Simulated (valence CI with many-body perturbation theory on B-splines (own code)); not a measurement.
## Lr⁸⁰⁺: input, log and results

Calculated by valence CI with perturbative core correlation (CI+MBPT): five valence electrons over a frozen Dirac-Fock core [Ar], a basis of 7 s, 7 p, 8 d, 6 f, 4 g, 1 h functions for each j, with the one-electron correlation potential Σ1 (screened to all orders), the two-electron term Σ2, the three-electron term Σ3, Breit, model QED; selected single and double excitations, second order for the rest, scaled by the run's own slope (own B-spline code, finite nucleus).

Command, and the settings that its task file holds:

```sh
python run_cv.py task.json out
```

```
atom Lr  Z=103  mass_number=266  rms_radius_fm=5.9465
core [Ar]
valence 3d5
avg = 1
basis = M
beyond = 1
breit = 1
cap = 32000
capref = 2200
cscale = 1
de = 0.0
dress = 0
eps = 2e-08
extrap = 1
h = 0.27
hh = 1
l2 = 3
lcore = 6
maxit = 60
n2 = 5
natural = 1
nlev = 190
nno = [4, 4, 5, 4, 3, 1]
nroot = 40
nsp = [3, 3, 3, 2, 1, 0]
pt2 = 1
qed = 1
rpa = 1
s1 = 1
s2 = 1
s3 = 1
screen = 1
tol = 2e-05
whole = 1
```

It took 38 s on 1 thread of Intel(R) Xeon(R) Processor @ 2.30GHz (shared host).

Log. The first blocks belong to the next ion, which gives the ionisation energy. Fields: 2J, parity (1 odd), roots, reference size, generating configurations, candidates as configurations/state functions, variational space P, stored matrix elements, Davidson steps; e2 is the range of second-order energies in hartree. The first line gives the box (bohr), its intervals, the orbitals and the steps of their self-consistent field. Window is the range of levels sought, series limit the energy at which the first omitted orbital would enter, core excitation an estimate of the first excitation out of the core, left out the lowest levels not solved, and shifts from estimates the range by which levels moved from their first estimate, all in cm⁻¹.

```
rmax 1.4 intervals 54 orbitals 59 references ['3d5', '3d4 4s', '3d4 4p'] scf 3 t 0.6
2J=0 par=0 roots 2 ref 17 generators 2 cand 2409/4463 P 1544/2838 nnz 1.6e+06 it 4
2J=0 par=0 roots 2 ref 17 generators 4 cand 878/1642 P 1919/3618 nnz 2.6e+06 it 3
   second order: generators 4 cand 503/862 e2 -0.00001 -0.00000
reference levels 1767, estimated 36, window 6351811 1/cm; series limit 66798823, core excitation 3969882
2J=5 par=0 roots 8 ref 152 generators 4 cand 3257/42455 P 452/6388 nnz 9.7e+06 it 5
2J=5 par=0 roots 8 ref 152 generators 5 cand 3019/38704 P 1886/25830 nnz 1.3e+08 it 7
   second order: generators 6 cand 3267/64228 e2 -0.00085 -0.00040
2J=11 par=0 roots 3 ref 67 generators 3 cand 2924/33715 P 489/6400 nnz 1e+07 it 4
2J=11 par=0 roots 3 ref 67 generators 3 cand 2651/29854 P 2028/24927 nnz 1.3e+08 it 5
   second order: generators 3 cand 1112/11327 e2 -0.00021 -0.00020
2J=7 par=0 roots 6 ref 137 generators 3 cand 3240/44995 P 355/6385 nnz 1.1e+07 it 4
2J=7 par=0 roots 6 ref 137 generators 3 cand 3062/41223 P 1524/24328 nnz 1.3e+08 it 5
   second order: generators 3 cand 1893/23280 e2 -0.00114 -0.00075
2J=3 par=0 roots 6 ref 127 generators 3 cand 3215/32809 P 489/6370 nnz 1e+07 it 5
2J=3 par=0 roots 6 ref 127 generators 3 cand 2952/29057 P 2266/25430 nnz 1.3e+08 it 5
   second order: generators 4 cand 2857/54841 e2 -0.00021 -0.00015
2J=9 par=0 roots 5 ref 107 generators 3 cand 3130/41432 P 405/6399 nnz 1e+07 it 4
2J=9 par=0 roots 5 ref 107 generators 3 cand 2914/37624 P 1677/24972 nnz 1.3e+08 it 5
   second order: generators 3 cand 1642/19051 e2 -0.00080 -0.00047
2J=1 par=0 roots 4 ref 74 generators 3 cand 2952/16977 P 875/6392 nnz 9.3e+06 it 5
2J=1 par=0 roots 4 ref 74 generators 3 cand 2427/13147 P 2849/17800 nnz 6e+07 it 5
   second order: generators 3 cand 453/1739 e2 -0.00001 -0.00000
2J=13 par=0 roots 1 ref 35 generators 1 cand 2253/23664 P 528/6400 nnz 1.2e+07 it 4
2J=13 par=0 roots 1 ref 35 generators 1 cand 1958/19798 P 1793/19791 nnz 9.4e+07 it 5
   second order: generators 1 cand 693/6407 e2 -0.00003 -0.00003
left out: unestimated 10985253, estimated 8338409, shifts from estimates -531 to 0
operators 1.1
```

The Davidson iterations converged.

The last digits are not significant, and no measured levels were compared; by estimate large intervals hold to a few tenths of a per cent, small ones and those within an open d or f shell to about a per cent. Excitations out of the core, of the other parity, are not computed and may begin above about 394 eV (a cautious bound); beyond it only levels of the ground parity were kept, without lifetimes. Only levels of the ground parity were solved; by the run's estimate the other parity begins above the list, which can be wrong where configurations are misplaced.

```
Valence energy                            : -2135.769 hartree
Ionisation energy                         : 10919 eV (NIST: 10920 ± 150 eV (theoretical))
Reference configurations for the orbitals : 3d5, 3d4 4s, 3d4 4p
Radial orbitals                           : 59
Box radius                                : 1.415 bohr
Largest variational space                 : 25830
Lowest levels                             : (3d3/2^4 3d5/2) J=5/2 0.00, (3d3/2^3 3d5/2^2) J=5/2 [a] 318.54, (3d3/2^3 3d5/2^2) J=11/2 332.76, (3d3/2^3 3d5/2^2) J=7/2 [a] 333.60, (3d3/2^3 3d5/2^2) J=3/2 [a] 338.62, (3d3/2^3 3d5/2^2) J=9/2 343.92, (3d3/2^3 3d5/2^2) J=5/2 [b] 351.64, (3d3/2^3 3d5/2^2) J=7/2 [b] 357.48, (3d3/2^3 3d5/2^2) J=1/2 361.96, (3d3/2^3 3d5/2^2) J=3/2 [b] 390.07, (3d3/2^2 3d5/2^3) J=5/2 [a] 651.01, (3d3/2^2 3d5/2^3) J=11/2 661.64, (3d3/2^2 3d5/2^3) J=7/2 [a] 663.94, (3d3/2^2 3d5/2^3) J=9/2 [a] 665.74 eV
```

Levels are named by their leading jj configuration (3d3/2^4 stands for four electrons in 3d with j = 3/2), which in mixed levels can hold well under half, so a name can repeat and another be missing. Letters in brackets count levels of one name in rising energy.
